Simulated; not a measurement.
Values are calculated unless marked as measured or tabulated.
The mean radii <r> (bohr) of the occupied orbitals of an atom or ion are listed with their occupations. Code: a radial shooting solver on a logarithmic mesh with Libxc functionals. Model: Dirac Kohn-Sham, PBE, spin-unpolarised, spherical densities, point nucleus.

orbital     occ.      <r>
1s1/2          2  0.01216
2s1/2          2  0.05020
2p1/2          2  0.04023
2p3/2          4  0.05148
3s1/2          2   0.1313
3p1/2          2   0.1228
3p3/2          4   0.1430
3d3/2          4   0.1227
3d5/2          6   0.1285
4s1/2          2   0.2835
4p1/2          2   0.2808
4p3/2          4   0.3193
4d3/2          4   0.3132
4d5/2          6   0.3243
4f5/2          6   0.3076
4f7/2          8   0.3129
5s1/2          2   0.5776
5p1/2          2   0.5958
5p3/2          4   0.6762
5d3/2          4   0.7395
5d5/2          6   0.7667
6s1/2          2    1.247
6p1/2          2    1.370
6p3/2          4    1.590
5f5/2    3.85714    1.040
5f7/2    5.14286    1.066

Name the element and its charge. Open shells, if any, are shared by 2j + 1.

Answer. Z = 99, einsteinium, charge +4: Es4+ in [Rn] 5f9. The 1s radius gives Z: for a bare nucleus <r> = (2 gamma + 1)/(2Z) with gamma = sqrt(1 - (Z/c)^2), 0.01203 bohr for Z = 99, and screening makes it slightly larger (0.01216 here). The occupations add up to 95, and the charge is Z minus that.

Cost: the run behind this needed 0.2 s of wall time on one thread (processor not recorded).
